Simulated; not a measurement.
## Molecular dynamics, step by step

CBCl$_{3}$S$_{2}$ (SMILES ClB(Cl)Cl.S=C=S), singlet, HF/def2-SVPD. Settings (timestep in fs, temperature in K, friction in 1/fs; T counts 21 degrees of freedom, while the starting velocities carry no drift of the centre of mass, so T starts below the set value):

```yaml
hamiltonian: {xc: hf}
md: {n_steps: 80, timestep: 0.75, temperature: 1500, ensemble: nvt_langevin, seed: 731, friction: 0.002, initial_velocities: maxwell_boltzmann}
```

Start (the SMILES describes the start alone):

Cl1  (-1.480, -0.792, -2.198)
B2  (-0.025, -0.076, -1.572)
Cl3  (1.350, -1.076, -1.215)
Cl4  (0.063, 1.641, -1.326)
S5  (-1.324, -0.555, 1.739)
C6  (0.030, 0.101, 2.109)
S7  (1.385, 0.757, 2.462)
(Å)

```csv
step,time (fs),potential energy less the start (meV),kinetic energy (meV),T (K)
0,0.00,0.0,1163.3,1286
5,3.75,278.2,885.4,979
10,7.50,653.3,537.5,594
15,11.25,710.6,512.6,567
20,15.00,520.7,672.1,743
25,18.75,357.2,796.8,881
30,22.50,414.8,634.5,701
35,26.25,612.2,428.6,474
40,30.00,610.9,442.3,489
45,33.75,346.1,718.0,794
50,37.50,151.8,882.9,976
55,41.25,248.2,787.8,871
60,45.00,451.3,505.1,558
65,48.75,490.1,518.3,573
70,52.50,349.6,703.0,777
75,56.25,261.6,815.4,901
80,60.00,477.0,550.1,608
```

Step 15, positions (Å) and forces (eV/Å):

```csv
atom,x,y,z,Fx,Fy,Fz
Cl1,-1.574,-0.866,-2.240,2.220,0.992,1.476
B2,0.051,-0.074,-1.377,-3.810,-1.091,-2.665
Cl3,1.375,-1.068,-1.213,1.592,-1.319,0.555
Cl4,0.059,1.613,-1.325,0.006,1.422,0.403
S5,-1.299,-0.448,1.707,-0.980,-0.640,-0.228
C6,0.073,0.096,2.109,-0.017,0.396,0.138
S7,1.402,0.749,2.483,0.989,0.240,0.321
```

Step 30, positions (Å) and forces (eV/Å):

```tsv
atom	x	y	z	Fx	Fy	Fz
Cl1	-1.589	-0.910	-2.243	0.552	0.273	0.688
B2	-0.197	-0.184	-1.448	2.482	0.519	-0.736
Cl3	1.432	-1.093	-1.204	-2.198	0.496	-0.127
Cl4	0.069	1.608	-1.300	-0.814	-1.261	-0.017
S5	-1.303	-0.347	1.689	0.066	-0.253	0.131
C6	0.108	0.139	2.122	-0.545	0.274	-0.141
S7	1.459	0.744	2.512	0.458	-0.049	0.203
```

Step 65, positions (Å) and forces (eV/Å):

| atom | x | y | z | Fx | Fy | Fz |
| --- | --- | --- | --- | --- | --- | --- |
| Cl1 | -1.563 | -0.976 | -2.200 | 2.177 | 0.691 | 0.308 |
| B2 | 0.089 | -0.159 | -1.664 | -3.814 | -1.387 | -0.518 |
| Cl3 | 1.418 | -1.077 | -1.232 | 1.559 | -1.265 | 0.038 |
| Cl4 | -0.044 | 1.481 | -1.311 | 0.137 | 2.017 | -0.115 |
| S5 | -1.319 | -0.080 | 1.684 | -0.757 | -0.008 | 0.087 |
| C6 | 0.072 | 0.379 | 2.135 | 1.210 | -0.212 | 0.174 |
| S7 | 1.544 | 0.706 | 2.521 | -0.513 | 0.164 | 0.027 |

Last step (80):

Cl1  (-1.463, -0.963, -2.156)
B2  (-0.064, -0.236, -1.757)
Cl3  (1.431, -1.100, -1.249)
Cl4  (-0.110, 1.451, -1.328)
S5  (-1.312, 0.031, 1.689)
C6  (0.101, 0.450, 2.131)
S7  (1.543, 0.681, 2.552)
(Å)

Time: 92 s of wall clock on 2 CPU threads of an AMD EPYC 7R13 and a share of one NVIDIA H100; the host was shared. Peak host memory: 1 GiB.
